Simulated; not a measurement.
Fl, configuration [Rn] 5f14 6d10 7s2 7p2 (a chosen configuration; the ground configuration is not known).

Calculated with a radial shooting solver on a logarithmic mesh with Libxc functionals: scalar-relativistic Kohn-Sham, PBEsol, spin-polarised, spherical densities, point nucleus; open shells are filled with parallel spins first (spin-orbit coupling, left out, can overturn this in heavy ions); hard spherical wall at 3.5 bohr.

Energy parts (Ry):
| part | energy |
|---|---|
| total | -98846.6215 |
| kinetic | 136410.3893 |
| electron-nucleus | -268791.6134 |
| Hartree | 34933.3649 |
| exchange-correlation | -1398.7622 |

Orbitals (lengths in bohr, moments of r in powers of bohr; r(max) is where P^2 peaks):
orbital  occ.  eigenvalue (Ry)    r(max)
1s up       1        -14981.77  0.004912
1s down     1        -14981.77  0.004912
2s up       1        -3079.607   0.03274
2s down     1        -3079.605   0.03274
2p up       3        -2256.753   0.03108
2p down     3        -2256.751   0.03108
3s up       1        -827.6865   0.09547
3s down     1        -827.6845   0.09547
3p up       3        -609.3864    0.1055
3p down     3        -609.3844    0.1055
3d up       5        -486.8737   0.08760
3d down     5        -486.8719   0.08760
4s up       1        -237.9948    0.2121
4s down     1        -237.9922    0.2121
4p up       3        -167.6866    0.2407
4p down     3        -167.6839    0.2407
4d up       5        -121.1306    0.2437
4d down     5        -121.1278    0.2437
4f up       7        -78.55340    0.2049
4f down     7        -78.55073    0.2049
5s up       1        -62.35632    0.4219
5s down     1        -62.35137    0.4219
5p up       3        -38.90847    0.4890
5p down     3        -38.90377    0.4890
5d up       5        -21.83909    0.5373
5d down     5        -21.83319    0.5373
6s up       1        -11.25100    0.8301
6s down     1        -11.23804    0.8300
5f up       7         -6.31541    0.5888
5f down     7         -6.30729    0.5888
6p up       3         -4.85113     1.017
6p down     3         -4.83863     1.018
6d up       5         -0.49097     1.310
6d down     5         -0.44997     1.304
7s up       1         -0.40070     1.870
7s down     1         -0.30548     1.848
7p up       2          1.07553     2.282
7p down     0          1.20728     2.269
6f up       0          2.31471     2.176
6f down     0          2.42833     2.142
7d up       0          2.96248     2.572
7d down     0          3.08344     2.568

The highest occupied level is 7p up at 14.633 eV. Spin moment in Bohr magnetons: 2. The density falls to 0.001 e/bohr^3 at r = 3.32 bohr. The pressure on the wall is 428 GPa.

Time and hardware: the run behind this took 0.46 s on one thread (processor not recorded).
